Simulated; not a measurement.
Tc XIII, 31 electrons, occupied as [Ar] 3d10 4s2 4p1. Method: scalar-relativistic Kohn-Sham, PBEsol, spin-polarised, spherical densities, finite nucleus; open shells are filled with parallel spins first (spin-orbit coupling, left out, can overturn this in heavy ions); Fermi nuclear charge, rms radius 4.4112 fm; computed with a radial shooting solver on a logarithmic mesh with Libxc functionals.

Normalised radial functions P(r) = r R(r), r in bohr:

```
   r/bohr * 3p down, o 4p up (the largest magnitude, 1.7, reaches the edge; | marks zero, & curves that meet)
 0.002501                             &
 0.002842                             &
  0.00323                             &
 0.003672                             &
 0.004173                             &
 0.004743                             &
 0.005348                             &
 0.006078                             o*
 0.006908                             o*
 0.007851                             o*
 0.008923                             |&
  0.01014                             |&
  0.01153                             |o*
   0.0131                             |o*
  0.01477                             |o *
  0.01679                             |o *
  0.01908                             | o *
  0.02169                             | o  *
  0.02465                             |  o *
  0.02801                             |  o   *
  0.03184                             |   o   *
  0.03618                             |   o    *
   0.0408                             |    o    *
  0.04637                             |    o      *
   0.0527                             |     o      *
   0.0599                             |      o      *
  0.06808                             |      o       *
  0.07737                             |      o       *
  0.08794                             |      o       *
  0.09995                             |     o       *
   0.1127                             |    o      *
   0.1281                             |  o    *
   0.1456                             |o  *
   0.1654                            &|
    0.188                      *  o   |
   0.2137                *     o      |
   0.2429           *        o        |
   0.2761      *            o         |
   0.3113   *              o          |
   0.3538  *                o         |
   0.4021   *                  o      |
    0.457     *                    o  |
   0.5194        *                    | o
   0.5903             *               |      o
   0.6709                 *           |           o
   0.7625                     *       |               o
   0.8597                        *    |                 o
   0.9771                          *  |                  o
    1.111                            *|                o
    1.262                            *|             o
    1.435                             *         o
     1.63                             *      o
    1.853                             *   o
    2.106                             * o
    2.375                             *o
    2.699                             &
    3.068                             &
    3.486                             &
```

3p down: eigenvalue -653.65 eV, 1 radial node at r = 0.162 bohr, <r> = 0.413 bohr, 90 % of the charge inside 0.622 bohr. 4p up: eigenvalue -249.69 eV, 2 radial nodes at r = 0.155, 0.494 bohr, <r> = 0.992 bohr, 90 % of the charge inside 1.42 bohr.

The calculation behind this took 0.13 s on one thread (processor not recorded).
